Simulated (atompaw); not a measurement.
**PBEsol PAW (atompaw) dataset for neptunium, scalar-relativistic all-electron reference.**

* Element: neptunium (Np)
* Generator: atompaw 4.2.0.5
* Type: PAW
* Functional: PBEsol
* Relativity: scalar-relativistic
* Frozen core: [Xe] 4f14 5d10
* Valence charge: 15
* Reference configuration: 5f4 6s2 6p6 6d1.5 7s1.5 7p0
* Partial waves: 6s (bound); 7s (bound); 6p (bound); 7p (bound, empty); 6d (bound); 6d channel at 2.4 Ry; 5f (bound); 5f channel at 0.1 Ry
* Local potential: bessel scheme, radius 2.55 bohr
* Core correction: smooth core density matched at 1.95 bohr
* Augmentation charge: sinc compensation charge, radius 2.60 bohr; PAW radius 3.00 bohr; waves and projectors: bloechl

All-electron outer shells of the reference configuration (PBEsol, scalar-relativistic, ld1.x):

```tsv
shell	level (eV)	outermost node (bohr)	outermost maximum (bohr)
5p	-216.85	0.40	0.69
5d	-104.18	0.42	0.78
6s	-49.56	0.76	1.32
6p	-23.60	0.87	1.58
7s	-4.17	1.71	3.42
5f	-3.86	0.43	1.02
6d	-2.05	1.05	2.38
7p	-1.05	2.18	4.98
```

Results:

```
Cutoffs needed                                           : 25 Ry and 35 Ry (the cutoffs (Ry, on a coarse ladder) from which the occupation-weighted sum of valence levels, in a spherical-Bessel basis at the reference potential, stays within 10 and 1 mRy of its value at 400 Ry)
Ghost test                                               : no extra level below or beside the all-electron valence levels (s, p, d, f tested) (spherical-Bessel basis up to 400 Ry, 20 bohr box)
Lowest eigenvalue of the overlap operator                : 0.39 (s channel)
Overlap eigenvalues printed by atompaw (projector basis) : 0.269, 0.408, 0.769, 0.838, 2.21, 3.71, 8.24, 18.6
Share of each valence orbital outside the PAW sphere     : 6s 0 %, 7s 77 %, 6p 4 %, 7p 95 %, 6d 50 %, 5f 4 %
```

Generation and tests took about 21 s on one core of a shared server CPU.
